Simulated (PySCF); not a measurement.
Orbital gap (eV) of eight silicon and germanium compounds: PBE beside M06-2X, computed with PySCF for isolated molecules in the bases named; differences from unrounded values. The eight are the first of their class met in an unordered collection, after screening for sound electronic states; none was chosen by its value. Each molecule has one DFT geometry for both levels.

```
molecule                                                                         basis  M06-2X   PBE  difference
---------------------------------------------------------------------------  ---------  ------  ----  ----------
C2H3F2NOSi, SMILES C[Si](F)(F)N=C=O                                          def2-TZVP   11.84  7.04       -4.81
C2H4ClNOSi, SMILES O[Si@@]1(Cl)C=NC1                                         def2-TZVP    8.45  3.69       -4.76
Si(F)2(OH)(OMe) (CH₄F₂O₂Si), SMILES F[Si](O)(OC)F                            def2-TZVP   11.66  6.80       -4.86
C3H8ClFSi, SMILES CCC[Si@H](F)Cl                                             def2-TZVP   11.23  7.01       -4.23
1,2,2-trisilylethylsilane (C2H14Si4), SMILES [SiH3]C([SiH3])C([SiH3])[SiH3]  def2-TZVP    9.60  5.89       -3.71
C3H10FNSi, SMILES CC(C)(F)[SiH2]N                                            def2-TZVP    9.62  5.43       -4.19
Si(F)(Cl)(Br)(OH) (BrClFHOSi), SMILES O[Si](F)(Cl)Br                         def2-TZVP   10.86  6.36       -4.50
C₂H₄ClFOSi, SMILES C(=O)C[Si@@H](F)Cl                                        def2-TZVP    9.26  3.87       -5.39
```

PBE lies below M06-2X in 8 and above it in 0 of the eight; the mean signed difference is -4.56 and the largest -5.39 eV.
